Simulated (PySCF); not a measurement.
**Vibration and rotation of SbAt⁺**

r²SCANh constants of SbAt⁺, ²Π (doublet), unpaired electrons π ↑ (basis Sb def2-SVP with ECP28, At def2-SVP with ECP60; scalar-relativistic core potentials; PySCF 2.14; masses 120.9038 and 209.9871 u):

* ωe: 215.2 cm⁻¹
* ωexe: 0.509 cm⁻¹
* Be: 0.030611 cm⁻¹
* αe: 7.13e-05 cm⁻¹
* D (centrifugal): 2.48e-09 cm⁻¹

Q: Give the vibrational terms G(v) and spacings up to v = 3.

A: G(v) = ωe(v+½) − ωexe(v+½)².

```csv
v,G(v) (cm⁻¹),G(v) − G(v−1),Bv (cm⁻¹)
0,107,,0.03058
1,322,214,0.03050
2,535,213,0.03043
3,747,212,0.03036
```

Spin–orbit coupling is left out, which matters for elements this heavy, above all for dissociation energies. The state was picked by a PBE0 search and need not be the measured ground state.
